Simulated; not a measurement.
Neutral nickel, configuration [Ar] 3d8 4s2. All-electron calculation, scalar-relativistic Kohn-Sham, TASK exchange with Perdew-Wang LDA correlation, spin-polarised, spherical densities, finite nucleus; open shells are filled with parallel spins first; meta-GGA in the generalised Kohn-Sham scheme; Fermi nuclear charge, rms radius 3.7757 fm. Program: a radial shooting solver on a logarithmic mesh with Libxc functionals.

Local quantities along the radius. ELF = 1/(1 + alpha^2) is the electron localisation function; alpha = (tau - tau_W)/tau_unif compares the Pauli kinetic energy density with that of the uniform gas (summed over spins); s = |grad rho|/(2 (3 pi^2)^(1/3) rho^(4/3)) is the reduced gradient. tau is taken from the large components.

r (bohr),ELF,alpha,s
0.003537,1.000,0.01793,0.4596
0.004643,1.000,0.01920,0.4511
0.006094,1.000,0.02122,0.4495
0.007999,0.999,0.02440,0.4549
0.0105,0.999,0.02949,0.4678
0.01378,0.999,0.03797,0.4898
0.01824,0.997,0.05366,0.5243
0.02394,0.993,0.08347,0.5727
0.03142,0.979,0.1477,0.6389
0.04124,0.917,0.3003,0.7189
0.05413,0.690,0.6702,0.7768
0.07105,0.360,1.334,0.7004
0.09326,0.297,1.538,0.4411
0.1224,0.531,0.9404,0.2932
0.1607,0.771,0.5449,0.3640
0.2109,0.806,0.4910,0.5430
0.2768,0.543,0.9176,0.7413
0.3634,0.191,2.058,0.5671
0.4769,0.408,1.204,0.2114
0.626,0.737,0.5969,0.3187
0.8217,0.757,0.5672,0.5381
1.079,0.575,0.8590,0.8009
1.427,0.271,1.640,1.034
1.873,0.183,2.111,0.9939
2.459,0.372,1.300,0.9950
3.227,0.647,0.7381,1.399
4.236,0.747,0.5813,2.394
5.56,0.663,0.7133,4.850
7.298,0.300,1.527,12.05
9.579,0.034,5.350,38.72

On this mesh the ELF has minima near r = 0.081, 0.36, 1.9 bohr, which separate the shells, and maxima near 0.18 (0.81), 0.72 (0.77), 4.2 (0.75).

Run time: the calculation behind this took 0.33 s of wall time on one thread of Arm Neoverse N1. The host was shared, so the time is rough.
